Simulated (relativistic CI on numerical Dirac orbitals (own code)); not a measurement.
## The 73-electron sequence from Cm XXIV to Lr XXXI

Computed by Dirac-Coulomb-Breit CI, orbitals from a KLI potential per configuration, model QED (radiative potential, 1s self-energy scaled to tabulated hydrogen-like ionisation energies), unscaled Slater integrals (own radial code, finite nucleus).

Configurations in the expansion (outside the closed core [Kr] 4d10 4f14): 5s2.5p6.5d5, 5s2.5p6.5d4.6s, 5s2.5p6.5d4.5f, 5s.5p6.5d6, 5s2.5p6.5d3.6s2, 5s2.5p6.5d2.5f.6s2, 5s2.5p5.5d6. Double excitations out of closed p, d and f shells are left out; levels of such configurations are missing from the list, as are those of other unlisted configurations, and high levels can miss mixing partners.

Energies above each ion's lowest level, in eV. Levels are followed by their leading LS label, which can pass from one level to another where the coupling changes.

```tsv
Ion	5s2.5p6.5d5 6S_5/2	5s2.5p6.5d5 4G_7/2	5s2.5p6.5d5 4D_3/2	5s2.5p6.5d5 2H_11/2	5s2.5p6.5d5 4G_9/2
Cm XXIV	10.22	13.434	13.699	14.14	15.202
Bk XXV	11.211	14.486	14.763	15.21	16.312
Cf XXVI	12.265	15.598	15.888	16.339	30.833
Es XXVII	13.382	16.772	17.074	17.53	33.191
Fm XXVIII	14.564	18.009	18.324	18.785	35.676
Md XXIX	?	?	?	?	?
No XXX	17.127	20.682	21.023	21.491	41.039
Lr XXXI	18.513	22.122	22.476	22.946	43.925
```

(1) Fill in the row of Md XXIX.

The lowest level keeps the configuration 5s2.5p6.5d5 and J = 5/2 throughout.

Between Z = 100 and 103 the energy of 5s2.5p6.5d5 6S_5/2 follows a local power law Z^8.1. For orientation: electrostatic splittings inside a shell grow about linearly with the screened charge, excitations that change n as its square, and fine structure as its fourth power; written in Z itself the exponents are larger, since the screened charge grows faster in proportion.

Answers

(1) 5s2.5p6.5d5 6S_5/2 15.811, 5s2.5p6.5d5 4G_7/2 19.312, 5s2.5p6.5d5 4D_3/2 19.64, 5s2.5p6.5d5 2H_11/2 20.104, 5s2.5p6.5d5 4G_9/2 38.29 (eV).

Time and hardware: 8 timed runs behind this took 1 to 1.1 s of wall time each (median 1.1 s), on one thread of Intel Xeon Platinum 8259CL (Skylake/Cascade Lake). The hosts were shared, so the times are rough.
